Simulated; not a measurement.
Reactions of BrClFH$_{2}$NSi, SMILES `N[Si](F)(Cl)Br`.

Calculated with an electronic-structure code (gas phase, PBE0-D4/def2-TZVP geometries, no zero-point term in ΔE). CCSD(T)/CBS adds triple-zeta CCSD(T) − MP2 to the extrapolated MP2 energy (def2 sets, frozen cores). This one scheme is used for every species. Functionals use def2-TZVPP. B3LYP here is the variant with VWN-RPA as its local correlation; programs differ in this. For Br, Li, V outer-core shells are correlated without core-valence functions, which leaves a few kJ/mol of doubt a bond. Scalar relativity is left out up to krypton. Each species was taken in one conformer, which may not be the lowest.

```json
{"reaction": "`N[Si](F)(Cl)Br` + `CN(C)[Si]F` → `F[Si](F)(Cl)Br` + `CN(C)[Si]N`", "ωB97M-V (eV)": "0.22", "B3LYP-D4 (eV)": "0.21", "r2SCAN-D4 (eV)": "0.16", "CCSD(T)/CBS(def2) (eV)": "0.17"}
{"reaction": "`N[Si](F)(Cl)Br` + `[NH]=[V]([NH2])([F])[F]` → `N[Si](N)(Cl)Br` + `[NH]=[V]([F])([F])[F]`", "ωB97M-V (eV)": "0.18", "B3LYP-D4 (eV)": "0.19", "r2SCAN-D4 (eV)": "0.14", "CCSD(T)/CBS(def2) (eV)": "0.29"}
{"reaction": "`N[Si](F)(Cl)Br` + `C[O][Zn][NH2]` → `CO[Si](N)(F)Cl` + `[NH2][Zn][Br]`", "ωB97M-V (eV)": "-1.55", "B3LYP-D4 (eV)": "-1.52", "r2SCAN-D4 (eV)": "-1.49", "CCSD(T)/CBS(def2) (eV)": "-1.54"}
{"reaction": "`N[Si](F)(Cl)Br` + H₂O → `N[Si](O)(F)Br` + HCl", "ωB97M-V (eV)": "-0.14", "B3LYP-D4 (eV)": "-0.15", "r2SCAN-D4 (eV)": "-0.15", "CCSD(T)/CBS(def2) (eV)": "-0.13"}
{"reaction": "`N[Si](F)(Cl)Br` + `BB(O)Br` → `F[Si](Cl)(Br)Br` + `BB(N)O`", "ωB97M-V (eV)": "-0.20", "B3LYP-D4 (eV)": "-0.20", "r2SCAN-D4 (eV)": "-0.17", "CCSD(T)/CBS(def2) (eV)": "-0.20"}
{"reaction": "`N[Si](F)(Cl)Br` + `CO[SiH2]OC` → `N[SiH](F)Cl` + `CO[SiH](Br)OC`", "ωB97M-V (eV)": "-0.15", "B3LYP-D4 (eV)": "-0.15", "r2SCAN-D4 (eV)": "-0.17", "CCSD(T)/CBS(def2) (eV)": "-0.17"}
{"reaction": "`N[Si](F)(Cl)Br` + `[SiH3]C(Br)Br` → `N[Si](F)([SiH3])Cl` + `BrC(Br)Br`", "ωB97M-V (eV)": "1.89", "B3LYP-D4 (eV)": "1.75", "r2SCAN-D4 (eV)": "1.80", "CCSD(T)/CBS(def2) (eV)": "1.86"}
{"reaction": "`N[Si](F)(Cl)Br` + `O=C=C(O)F` → `O[Si](F)(Cl)Br` + `NC(F)=C=O`", "ωB97M-V (eV)": "-0.80", "B3LYP-D4 (eV)": "-0.82", "r2SCAN-D4 (eV)": "-0.83", "CCSD(T)/CBS(def2) (eV)": "-0.82"}
{"reaction": "`N[Si](F)(Cl)Br` + SiH₄ → `N[Si](F)([SiH3])Cl` + HBr", "ωB97M-V (eV)": "1.11", "B3LYP-D4 (eV)": "1.01", "r2SCAN-D4 (eV)": "1.04", "CCSD(T)/CBS(def2) (eV)": "1.07"}
{"reaction": "`N[Si](F)(Cl)Br` + `[Li][OH]` → `N[Si](O)(F)Br` + `[Li][Cl]`", "ωB97M-V (eV)": "-1.26", "B3LYP-D4 (eV)": "-1.22", "r2SCAN-D4 (eV)": "-1.30", "CCSD(T)/CBS(def2) (eV)": "-1.27"}
```

Largest T1 diagnostic: 0.030, for `[NH]=[V]([NH2])([F])[F]`, so its coupled-cluster energy is less sure.

Wall times of runs on species here (2 to 13 atoms): PBE0-D4/def2-TZVPP single point (29 runs), 0.2 to 4.7 s each on 2 to 4 threads, plus one NVIDIA H100 GPU for one of the runs; B3LYP-D4/def2-TZVPP single point (29 runs), 0.25 to 6.5 s each on 2 to 4 threads, plus one NVIDIA H100 GPU for one of the runs; PBE0-D4/def2-TZVP relaxation (29 runs), 0.65 to 86 s each on 2 to 4 threads, plus one NVIDIA H100 GPU for one of the runs; CCSD(T)/def2-TZVPP single point (27 runs), 0.25 s to 4.6 min each on 2 to 4 threads, plus one NVIDIA H100 GPU for one of the runs. They ran on various AMD EPYC, Arm Neoverse and Intel Xeon processors (where recorded). Some hosts and some GPUs were shared, so the times are rough. The program was a development build.
